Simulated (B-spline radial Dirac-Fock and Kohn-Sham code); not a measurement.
# The N7-O45O45 Auger spectrum of Rf⁺

System: Rf⁺, configuration [Rn] 5f14 6d1 7s2 (predicted ground configuration).

Input file task.json (cfg lists n, l and occupation; rrms is the nuclear radius in fm):

```json
{"items": [{
  "Z": 104,
  "q": 1,
  "cfg": [[1, 0, 2], [2, 0, 2], [2, 1, 6], [3, 0, 2], [3, 1, 6], [3, 2, 10], [4, 0, 2], [4, 1, 6], [4, 2, 10], [4, 3, 14], [5, 0, 2], [5, 1, 6], [5, 2, 10], [5, 3, 14], [6, 0, 2], [6, 1, 6], [6, 2, 1], [7, 0, 2]],
  "A": 267,
  "rrms": 5.9532,
  "do": ["binding", "quiet", "double"]
}]}
```

Launch: `python xray_run.py task.json out`

These are calculated numbers from a radial atomic solver; the model is Dirac-Fock energy differences between relaxed states, corrected for Breit and QED terms. The two-hole levels come from diagonalising the Coulomb interaction among the jj configurations; intensities are independent-particle Coulomb rates. Kinetic energies are from the vacuum level. Correlation energy is missing from these numbers. Open outer shells are spectators and are not coupled to the holes.

```tsv
kinetic energy (eV)	J	leading jj holes (weight)	leading LS term (weight)
267.8	0	O4O4 (0.99)	¹S0 (0.52)
274.3	2	O4O4 (0.99)	³F2 (0.60)
290.0	4	O4O5 (0.99)	¹G4 (0.87)
290.6	1	O4O5 (1.00)	³P1 (1.00)
291.7	2	O4O5 (0.99)	³P2 (0.51)
294.1	3	O4O5 (1.00)	³F3 (1.00)
304.6	0	O5O5 (0.99)	³P0 (0.52)
309.8	2	O5O5 (1.00)	¹D2 (0.49)
312.1	4	O5O5 (0.99)	³F4 (0.87)
```

The intensity is shared as follows: 290.0 eV 48.0 %, 312.1 eV 23.3 %, 309.8 eV 10.3 %, 294.1 eV 7.4 %, 291.7 eV 5.7 %, 274.3 eV 2.9 %, 267.8 eV 1.9 %, 290.6 eV 0.5 %, 304.6 eV 0.0 %.

The strongest line, by its leading LS label ¹G4, lies at 290.0 eV. The mean weight of the leading component is 0.99 in jj and 0.71 in LS coupling, so jj labels describe these levels better.
